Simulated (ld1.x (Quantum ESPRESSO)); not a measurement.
**PBEsol TM semilocal dataset for Cm, non-relativistic all-electron reference.**

Input for ld1.x (Quantum ESPRESSO) 7.5:

```
&input
   title='Cm', zed=96., rel=0, dft='PBESOL', iswitch=3,
   config='[Rn] 5f7 6d1 7s1 7p1',
   nld=3, rlderiv=3.65, eminld=-5.0, emaxld=5.0, deld=0.02
 /
 &inputp
   pseudotype=1, tm=.true., lloc=0,
   nlcc=.true., new_core_ps=.true.,
   file_pseudopw='Cm.pp', file_wfcaegen='ae.wfc', file_wfcncgen='nc.wfc'
 /
3
6P  2  1   6.00   0.00  3.05  3.05  0.0
6D  3  2   1.00   0.00  3.35  3.35  0.0
6S  1  0   2.00   0.00  2.25  2.25  0.0
 &test
   configts(1)='6s2 6p6 6d1 7s1 7p1'
 /
```

Command:

```bash
ld1.x < Cm.in > Cm.out
```

The program printed (shortened: banner, matrices, multipoles, cross overlaps and the repeated all-electron block are left out):

```
[... start of the log left out ...]
     Message from routine run_pseudo:
     Warning: convergence not achieved
     Computing logarithmic derivative in   3.63977
     Computing the partial wave expansion
       no projector for channel:   0
     R is outside the sphere for l=    1 j= 0.00
     R is outside the sphere for l=    2 j= 0.00

     ---------------------- Testing the pseudopotential ----------------------

     Cm

     atomic number is 96.00   valence charge is 11.00
     dft =PBESOL   lsd =0 sic =0 latt =0  beta=0.20 tr2=1.0E-14
     mesh =1295 r(mesh) = 100.54967 xmin = -7.00 dx = 0.01250

     n l     nl             e AE (Ry)        e PS (Ry)    De AE-PS (Ry)
     1 0     6S   1( 2.00)       -2.98421       -0.00000       -2.98421  !
     2 1     6P   1( 6.00)       -1.86004       -0.00000       -1.86004  !
     3 2     6D   1( 1.00)       -0.33098       -0.00000       -0.33098  !
     2 0     7S   1( 1.00)       -0.30249       -0.00000       -0.30249  !
     3 1     7P   1( 1.00)       -0.13912       -0.00000       -0.13912  !

     eps = 2.0E+02  iter =201

     Etot =  -56782.728919 Ry,  -28391.364460 Ha, -772568.384362 eV
     Etotps =  -110.703273 Ry,     -55.351636 Ha,   -1506.194759 eV

     Ekin =      21.151460 Ry,      10.575730 Ha,     287.780271 eV
     Encl =     -77.094061 Ry,     -38.547030 Ha,   -1048.918132 eV
     Ehrt =      38.081378 Ry,      19.040689 Ha,     518.123541 eV
     Ecxc =     -89.322665 Ry,     -44.661332 Ha,   -1215.296765 eV
     (Ecc =     -73.611201 Ry,     -36.805601 Ha,   -1001.531412 eV)
     Epseu=      -3.519385 Ry,      -1.759693 Ha,     -47.883674 eV

     ---------------------- End of pseudopotential test ----------------------
```

The run took about 2.2 s on one core of a shared server CPU.
